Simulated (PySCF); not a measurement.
# Continuum solvent and chemical shifts

Bonds (- single, = double, # triple, : aromatic): C1-C2, C2-C3, C2-C4, C4-C5, C4-C6, C4-S7. C1 carries H8, H9, H10; C2 carries H11; C3 carries H12, H13, H14; C5 carries H15, H16, H17; C6 carries H18, H19, H20. Formal charges: S7 -1.

Total charge -1.

GIAO PBE0/pcSseg-1 in PySCF 2.14 on one PBE0-D3(BJ)/def2-SVP conformer, non-relativistic, equivalent nuclei averaged. Solvents enter as an IEF-PCM continuum (chloroform with ε = 4.7, water with ε = 78.4) around the gas-phase geometry. Shifts are referred to TMS, CS2 computed in the same medium.

In chloroform, δ in ppm: C2 47.3, C4 46.8, C5/C6 36.4, C1/C3 21.6, S7 -29.6, H11 1.34, H15/H16/H17/H18/H19/H20 1.23, H8/H9/H10/H12/H13/H14 1.16. Dipole moment 8.38 D.

Question: How does each δ change in the more polar medium?

Answer: 
```csv
atoms,environment,"Δδ, water"
C2,sp3 CH,+0.7
C4,fully substituted sp3 carbon bonded to S,+0.8
C5/C6,methyl carbon,+0.6
C1/C3,methyl carbon,-0.2
S7,sulfur bonded to C,-20.3
H11,hydrogen on an sp3 CH,-0.15
H15/H16/H17/H18/H19/H20,hydrogen on a methyl carbon,+0.01
H8/H9/H10/H12/H13/H14,hydrogen on a methyl carbon,+0.03
```

Changes are relative to chloroform. The dipole moment becomes 9.41 D in water.

Question: Which nuclei move most (in ppm), and what does the model miss?

Answer: S7 (sulfur bonded to C, -20.3 ppm) in water. A continuum only polarises the solute; specific hydrogen bonds, the anisotropy of aromatic solvents and changes of geometry or conformer are outside it, as are counter-ions.

Run times: two timed runs behind this (PBE0/pcSseg-1 NMR shielding; inputs of 20 atoms) took 29 s of wall time each, on one thread (processor not recorded).
